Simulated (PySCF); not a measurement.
# Structure from 2D NMR

Compound of formula C6H8NP. Correlations simulated from computed shifts and the bond graph:

HSQC (one-bond C–H):
```tsv
δH	δC
9.62	164.2
7.88	146.8
2.60	22.1
2.47	23.9
```

HMBC (two and three bonds, from the bond graph):
```tsv
δH	δC
9.62	146.8, 137.0, 23.9
7.88	184.4, 164.2, 137.0, 23.9, 22.1
2.60	184.4, 146.8
2.47	164.2, 146.8, 137.0
```

Carbons without hydrogens: δ 184.4, 137.0.

Fast rotation and ring inversion assumed for equivalent nuclei, no relativistic terms, a single conformation, in vacuum. PBE0-D3(BJ)/def2-TZVP geometry; shieldings: GIAO B97-2/pcSseg-2; PySCF 2.14.0 with density-fitted response routines.

Scale: TMS for 1H (31.64 ppm) and 13C (185.38 ppm) (reference shieldings calculated alike).

Exchangeable hydrogens are left out of these lists.

**Question.** Assemble the structure.

**Answer.** `Cc1cnpc(C)c1`.

Mapped SMILES: `[CH3:1][c:2]1[cH:3][n:4][p:5][c:6]([CH3:7])[cH:8]1` (H(Xn): hydrogen on atom n).

1. δC 184.4 is C6, a substituted aromatic carbon.
2. δC 164.2 is C3, an aromatic CH next to a ring nitrogen (δH 9.62).
3. δC 146.8 is C8, an aromatic CH (δH 7.88).
4. δC 137.0 is C2, a substituted aromatic carbon.
5. δC 23.9 is C1, a methyl carbon on an aromatic ring (δH 2.47).
6. δC 22.1 is C7, a methyl carbon on an aromatic ring (δH 2.60).
7. HMBC from δH 9.62 reaches the proton-free carbon C2.
8. HMBC from δH 7.88 reaches the proton-free carbons C6, C2.
9. HMBC from δH 2.60 reaches the proton-free carbon C6.
10. HMBC from δH 2.47 reaches the proton-free carbon C2.

The data come from this structure; uniqueness wasn't tested.

Shifts are as computed. Against solution values, carbons near 30 ppm lie about +3 ppm off and those near 130 ppm about +7 ppm. Of 1309 compounds with measured shifts, 239 miss one by over three times the rms of a fit or turn the order of signals round; such compounds aren't used in these exercises.

Cost: the B97-2/pcSseg-2 NMR shielding run behind this (16 atoms in its input) took 2.5 min of wall time on 2 threads of Intel Xeon at 2.5 GHz, with a peak memory of 2.7 GiB. The host was shared, so the time is rough.
